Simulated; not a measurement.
Results at the PBE0-D4/def2-TZVP geometry: LUMO energy (PBE/def2-TZVPP) -2.21 eV; HOMO energy (ωB97M-V/def2-TZVPP) -9.65 eV; HOMO energy (PBE/def2-TZVPP) -6.36 eV.

Each molecule was computed in one conformer, which needn't be the lowest.

Task: Which molecule gave them?
A. `COC(=O)c1ccccc1`
B. `C=COCc1ccccc1`
C. `COCCOC=O`
D. `N#CCC(F)(F)F`

Result: A. The others give `C=COCc1ccccc1`: -1.44, -8.77, -5.30; `N#CCC(F)(F)F`: -1.04, -12.44, -8.67; `COCCOC=O`: -1.04, -9.99, -6.04.

Wall-clock time of a run on species here: PBE0-D4/def2-TZVP vibrational analysis, 67 s. It ran on one NVIDIA H100 GPU, with 2 threads of AMD EPYC 7R13. Shared host and GPU; development build.
